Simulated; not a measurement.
Consider the formal exchange of groups at a C–Si bond: `CC[Si](O)(O)OC` + `[F][GaH][SH]` → `C[CH2][Ga]([F])[SH]` + `CO[SiH](O)O`.

Calculated with an electronic-structure code (gas phase, PBE0-D4/def2-TZVP geometries, no zero-point term in ΔE). CBS: MP2 limit from def2 TZ/QZ plus the TZ coupled-cluster correction, frozen cores. DFT in def2-TZVPP. For Ga outer-core shells are correlated without core-valence functions, which leaves a few kJ/mol of doubt a bond. Scalar relativity is left out up to krypton. One conformer a species, not always the lowest.

CCSD(T)/CBS gives +5.9 kJ/mol.

(1) Another level gave +16.0 kJ/mol. Which?
A. ωB97X-V/def2-TZVPP
B. SCS-MP2/def2-TZVPP
C. PBE0/def2-TZVPP
D. B97M-V/def2-TZVPP

Largest T1 diagnostic among the species: 0.014.

Results:

(1) A. ωB97X-V 16.0, PBE0 11.2, B97M-V 24.7, SCS-MP2/def2-TZVPP 6.5 kJ/mol.

At CCSD(T), def2-SVP lies +8.5 kJ/mol from the extrapolated value and def2-TZVPP +3.9 kJ/mol. Leaving LDA and LC-ωPBE aside and taking each functional with its dispersion term where it has one, the values, not all of them listed here, spread over 16.9 kJ/mol, from B2PLYP to B97M-V. LDA lies +8.1 kJ/mol from PBE without D4. The D4 term adds +5.7 kJ/mol with B3LYP and +3.4 kJ/mol with PBE0; it sums over pairs of atoms, weighted by their polarisabilities, and B3LYP, whose exchange is more repulsive, gets the larger term.

B3LYP here is the variant with VWN-RPA as its local correlation; programs differ in this.

CCSD(T)/CBS has its own doubt, a few kJ/mol and more with outer-core shells, so smaller differences from it don't rank the levels.

Wall times of runs on species here (5 to 17 atoms): LC-wPBE/def2-TZVPP single point (3 runs), 3.2 to 3.9 s each on 2 to 4 threads, plus one NVIDIA H100 GPU for one of the runs; PBE0-D4/def2-TZVP vibrational analysis (3 runs), 77 s to 3.8 min each on 2 to 4 threads. The processor was Arm Neoverse V1 (where recorded). Some hosts and some GPUs were shared, so the times are rough. The program was a development build.
